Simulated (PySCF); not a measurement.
# Si3GeH9Cl

The system: Si3GeH9Cl, a small molecule; neutral, singlet. The structure, one conformer, was relaxed in the gas phase by PBE0-D3(BJ)/def2-SVP. No frequency run checks that it is a minimum.

SMILES: [SiH3][Si]([SiH3])(Cl)[GeH3]

```csv
atom,x (Å),y (Å),z (Å)
Si1,-0.218,-0.416,0.270
Si2,1.447,-1.334,-1.099
Si3,0.677,1.015,1.894
Ge4,-1.921,0.656,-1.009
Cl5,-1.127,-2.010,1.294
H6,2.090,-0.239,-1.890
H7,2.483,-2.007,-0.259
H8,0.841,-2.329,-2.034
H9,1.327,2.183,1.221
H10,1.694,0.287,2.711
H11,-0.418,1.506,2.784
H12,-2.540,-0.349,-1.997
H13,-1.321,1.835,-1.800
H14,-3.020,1.187,-0.072
```

Shieldings: GIAO PBE0/pcSseg-1. Shifts are against computed references at the same level: H TMS (σ 31.27 ppm), Si TMS (σ 352.0 ppm). Core levels by delta-SCF with SCAN, pcX-2 on the ionised atom and pcseg-1 elsewhere, spin-free X2C (2p3/2 is the spin-free 2p value less a third of a first-order spin-orbit splitting); from the vacuum level, for chosen atoms.

Give the shieldings and core levels atom by atom.


```csv
atoms,bonded to,σ (ppm),δ (ppm),core level (eV)
Si1,1 Cl + 1 Ge + 2 Si,351.0,1.0,2p3/2 106.91
Si2 Si3,1 Si + 3 H,447.3,-95.3,2p3/2 106.64
Ge4,1 Si + 3 H,1643.7,-,-
Cl5,1 Si,1044.4,-,2p3/2 205.48
H6 H7 H8,1 Si,27.45,3.82,-
H9 H10 H11,1 Si,27.45,3.82,-
H12 H13 H14,1 Ge,27.44,3.82,-
```

Values are those of this one static structure, with the three H of a rotating XH3 group averaged; atoms that internal rotation interchanges would show their mean in an NMR spectrum.

Which of Si1, Si2 holds its core electrons tightest, and by how much against the loosest?

Si1 (bonded to 1 Cl + 1 Ge + 2 Si), by 0.27 eV over Si2 (bonded to 1 Si + 3 H).

By CAM-B3LYP/def2-SVPD (TDDFT singlets, Tamm-Dancoff triplets, ionisation by delta-SCF), where does absorption start, and what does vertical ionisation take?

The first singlet with intensity lies at 6.65 eV (f 0.093); what lies below it is dark. The lowest singlet lies at 5.67 eV (f 0.001), the strongest of the first 6 at 6.65 eV (f 0.093), the lowest triplet at 5.14 eV; vertical ionisation takes 9.60 eV.

Shieldings and excitations lack spin-orbit coupling, which matters at and next to atoms heavier than Zn.

Cost: 3 timed runs behind this (inputs of 14 atoms) needed 28 s to 2.8 min of wall time each, on one thread of Arm Neoverse V1. Among them: PBE0/pcSseg-1 NMR shielding, 28 s; TDDFT CAM-B3LYP/def2-SVPD, 2.8 min. The times give a sense of scale, and aren't a controlled comparison. The hosts were shared with other jobs.
